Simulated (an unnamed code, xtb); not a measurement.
One start relaxed at several levels (xtb for GFN2-xTB, else the unnamed code in def2-TZVP; correlated levels with the program's default frozen cores; the unnamed code runs restricted): C2H7FSi, drawn as C[SiH](C)F.

```xyz
11

C      0.4482    -1.2909     0.7572
C     -0.0987     0.9471    -1.2385
F     -1.9781     0.2982     0.8764
Si    -0.3309     0.3896     0.5277
H      1.5318    -1.2301     0.5275
H      0.3104    -1.6216     1.8071
H     -0.0347    -2.0188     0.0734
H     -0.5816     0.2191    -1.9225
H      0.9851     1.0069    -1.4674
H     -0.5614     1.9461    -1.3745
H      0.3100     1.3542     1.4334
```
Charge 0, spin multiplicity 1.

MP2 started from a stationary point reached with PBE/def2-TZVP. Bonds are judged by distance (1.2 times the sum of covalent radii, 1.32 for bridging hydrogen, 1.5 where pieces are held stiffly; atoms across a flat four-ring of two O, N, S or halogen bridges, and doubly bridged s-block atoms, are not joined).

```json
[
 {"level": "GFN2-xTB", "first stationary point": "minimum", "lowering from it (kcal/mol)": "0.0", "final structure": "same bonds", "point group": "Cs", "C–Si bonds (Å)": "1.893", "F–Si bonds (Å)": "1.621", "C–H bonds (Å)": "1.086 to 1.087", "lowest mode (cm⁻¹)": "92", "rough cost (core-s, shared machine)": "-"},
 {"level": "PBE", "first stationary point": "minimum", "lowering from it (kcal/mol)": "0.0", "final structure": "same bonds", "point group": "Cs", "C–Si bonds (Å)": "1.869", "F–Si bonds (Å)": "1.629", "C–H bonds (Å)": "1.099 to 1.101", "lowest mode (cm⁻¹)": "138", "rough cost (core-s, shared machine)": "200"},
 {"level": "PBE0", "first stationary point": "minimum", "lowering from it (kcal/mol)": "0.0", "final structure": "same bonds", "point group": "Cs", "C–Si bonds (Å)": "1.857", "F–Si bonds (Å)": "1.609", "C–H bonds (Å)": "1.092 to 1.094", "lowest mode (cm⁻¹)": "142", "rough cost (core-s, shared machine)": "300"},
 {"level": "MP2", "first stationary point": "minimum", "lowering from it (kcal/mol)": "0.0", "final structure": "same bonds", "point group": "Cs", "C–Si bonds (Å)": "?", "F–Si bonds (Å)": "?", "C–H bonds (Å)": "?", "lowest mode (cm⁻¹)": "?", "rough cost (core-s, shared machine)": "500 (from a pre-relaxed start)"}
]
```

Problem. Estimate the withheld MP2 entries.

Solution. 
- MP2, C–Si bonds (Å): 1.859
- MP2, F–Si bonds (Å): 1.611
- MP2, C–H bonds (Å): 1.091 to 1.093
- MP2, lowest mode (cm⁻¹): 147

GFN2-xTB: Another start of this set ends 4.33 kcal/mol lower at this level (CC[SiH2]F; C1).
